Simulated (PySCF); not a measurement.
**How methods differ on the excitation energy of At**

At [Xe] 4f14 5d10 6s2 6p5 (2P) → At [Xe] 4f14 5d10 6s1 6p5 7s1 (4P), as a difference of total energies. Calculation: PySCF 2.14, in aug-cc-pwCVTZ-DK3 with one added diffuse shell each of s, d, f type (12s10p9d6f1g, 138 functions); the spin-free X2C one-electron Hamiltonian (Gaussian nucleus). The calculations carry no spin-orbit coupling.

```csv
method,excitation energy (eV)
UHF,19.759
M06,19.157
BP86,19.359
```

The upper state lies above the first ionisation limit, where it may autoionise and the basis confines it. A Rydberg-like electron needs more diffuse functions than a valence basis has.

The promoted electron is Rydberg-like, and one or two diffuse shells describe it only roughly, which tends to raise the upper state.
